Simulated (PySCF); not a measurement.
## SnCl(OMe)3: computed shieldings and shifts

SnCl(OMe)3, C3H9ClO3Sn, point group C1.

Geometry (Å), atoms numbered from 1 in this order:
```xyz
17

Sn    0.0128   -0.0256    0.0401
Cl    0.1132   -0.0037    2.3840
O     1.8283   -0.1955   -0.6763
C     2.7121   -1.1734   -0.1822
H     2.7850   -1.1670    0.9208
H     3.7136   -0.9541   -0.5857
H     2.4311   -2.1918   -0.5051
O    -0.8044    1.6432   -0.5806
C    -0.3473    2.8911   -0.1177
H    -0.3070    2.9497    0.9856
H    -1.0558    3.6585   -0.4684
H     0.6520    3.1452   -0.5146
O    -1.0717   -1.5426   -0.5593
C    -2.3942   -1.7084   -0.1065
H    -2.4677   -1.7338    0.9964
H    -2.7596   -2.6747   -0.4895
H    -3.0690   -0.9176   -0.4808
```

GIAO calculations in PySCF 2.14.0 with density-fitted response routines on the PBE0-D3(BJ)/def2-SVP structure: isolated species, scalar relativity only through the core potential, equivalent atoms averaged; basis pcSseg-1 (def2-TZVP on Sn).

(1) Give the isotropic shieldings (ppm) with KT2, PBE0.

(2) And the chemical shifts, against references computed in the same way?

(3) Which part of the shielding of Cl2 depends on the functional?

Results:

(1) 
| atoms | environment | KT2 | PBE0 |
| --- | --- | --- | --- |
| Cl2 | chlorine bonded to Sn | 939 | 984 |
| O3/O8/O13 | oxygen bonded to C, Sn | 230.7 | 272.1 |
| C4/C9/C14 | carbon bonded to O, 3 H | 124.6 | 127.6 |
| H5/H6/H7/H10/H11/H12/H15/H16/H17 | hydrogen on a carbon bonded to O | 27.12 | 27.38 |
| HOMO–LUMO gap (eV) | – | 3.56 | 6.10 |

(2) 
```
                           atoms  nucleus, reference    KT2  PBE0
                             Cl2      $^{35}$Cl, HCl      3   -41
                       O3/O8/O13       $^{17}$O, H2O  100.0  62.5
                       C4/C9/C14       $^{13}$C, TMS   58.6  56.8
H5/H6/H7/H10/H11/H12/H15/H16/H17        $^{1}$H, TMS   4.06  3.88
```

(3) Diamagnetic: KT2 1153, PBE0 1150 ppm; paramagnetic: KT2 -213, PBE0 -166 ppm. The diamagnetic part, set mainly by inner electrons, hardly moves; the paramagnetic part goes with low-lying magnetically allowed excitations and carries the spread.

Sn is described by an effective core potential, so it has no shielding of its own here; spin–orbit effects on the atoms bonded to it, which can be large, are absent, and the values of these neighbours are rough. Experimental scales use liquid or dissolved standards, which lie at an offset from isolated H2O (liquid H2O: subtract about 36 ppm).

Wall time of the runs with 17 atoms in the input: PBE0/pcSseg-1 Sn:def2-TZVP NMR shielding, 2.1 min; KT2/pcSseg-1 Sn:def2-TZVP NMR shielding, 2.4 min. They ran on one thread of AMD EPYC. This isn't a like-for-like benchmark. The hosts were shared, so the times are rough.
